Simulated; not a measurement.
All-electron atom: Lv in [Rn] 5f14 6d10 7s2 7p4 (a chosen configuration; the ground configuration is not known).

Calculated with a radial shooting solver on a logarithmic mesh with Libxc functionals: Dirac Kohn-Sham, PBE, spin-unpolarised, spherical densities, finite nucleus; open shells fill j = l - 1/2 first; Fermi nuclear charge, rms radius 6.12 fm (estimated from 0.836 A^(1/3) + 0.57 fm).

Energy parts (hartree):
| part | energy |
|---|---|
| total | -52239.4083 |
| kinetic | 77911.8276 |
| electron-nucleus | -147743.4250 |
| Hartree | 18349.1800 |
| exchange-correlation | -756.9910 |

Orbitals (lengths in bohr, moments of r in powers of bohr; <r^-3> diverges for s and p1/2):
| orbital | occ. | eigenvalue (hartree) | <r> | <r^-3> | small-component weight |
|---|---|---|---|---|---|
| 1s1/2 | 2 | -7753.343 | 0.009155 | - | 2.26e-01 |
| 2s1/2 | 2 | -1604.049 | 0.03748 | - | 5.63e-02 |
| 2p1/2 | 2 | -1569.976 | 0.02864 | - | 5.73e-02 |
| 2p3/2 | 4 | -1080.532 | 0.04281 | 85120 | 4.19e-02 |
| 3s1/2 | 2 | -433.6186 | 0.1000 | - | 1.98e-02 |
| 3p1/2 | 2 | -415.5092 | 0.09192 | - | 2.00e-02 |
| 3p3/2 | 4 | -296.4207 | 0.1172 | 23560 | 1.54e-02 |
| 3d3/2 | 4 | -266.6751 | 0.09964 | 4280 | 1.53e-02 |
| 3d5/2 | 6 | -247.3276 | 0.1063 | 2751 | 1.44e-02 |
| 4s1/2 | 2 | -126.2972 | 0.2148 | - | 7.80e-03 |
| 4p1/2 | 2 | -117.0889 | 0.2096 | - | 7.76e-03 |
| 4p3/2 | 4 | -82.75301 | 0.2552 | 7029 | 5.99e-03 |
| 4d3/2 | 4 | -68.16073 | 0.2462 | 1258 | 5.75e-03 |
| 4d5/2 | 6 | -62.85075 | 0.2579 | 777.0 | 5.41e-03 |
| 4f5/2 | 6 | -43.75800 | 0.2368 | 213.9 | 5.05e-03 |
| 4f7/2 | 8 | -42.17741 | 0.2423 | 192.1 | 4.90e-03 |
| 5s1/2 | 2 | -34.10709 | 0.4225 | - | 3.02e-03 |
| 5p1/2 | 2 | -29.86102 | 0.4271 | - | 2.92e-03 |
| 5p3/2 | 4 | -19.77587 | 0.5146 | 2060 | 2.19e-03 |
| 5d3/2 | 4 | -13.52190 | 0.5396 | 337.5 | 1.95e-03 |
| 5d5/2 | 6 | -12.13343 | 0.5646 | 204.0 | 1.81e-03 |
| 6s1/2 | 2 | -6.87547 | 0.8447 | - | 9.58e-04 |
| 6p1/2 | 2 | -5.25273 | 0.8906 | - | 8.63e-04 |
| 5f5/2 | 6 | -4.66757 | 0.6346 | 43.77 | 1.38e-03 |
| 5f7/2 | 8 | -4.35423 | 0.6494 | 38.68 | 1.33e-03 |
| 6p3/2 | 4 | -2.95019 | 1.109 | 441.8 | 5.72e-04 |
| 6d3/2 | 4 | -1.02756 | 1.364 | 51.34 | 3.76e-04 |
| 6d5/2 | 6 | -0.82405 | 1.459 | 29.16 | 3.29e-04 |
| 7s1/2 | 2 | -0.73817 | 1.982 | - | 1.80e-04 |
| 7p1/2 | 2 | -0.35742 | 2.369 | - | 1.23e-04 |
| 7p3/2 | 2 | -0.13166 | 3.458 | 33.57 | 5.29e-05 |

The highest occupied level is 7p3/2 at -3.583 eV. The density falls to 0.001 e/bohr^3 at r = 4.84 bohr. The electron density at the nucleus is 5.052e+07 e/bohr^3.

Run on one thread of a shared host, so times are rough (Arm Neoverse N1): 0.3 s of CPU time, 0.3 s wall, 14 iterations on 2440 mesh points.
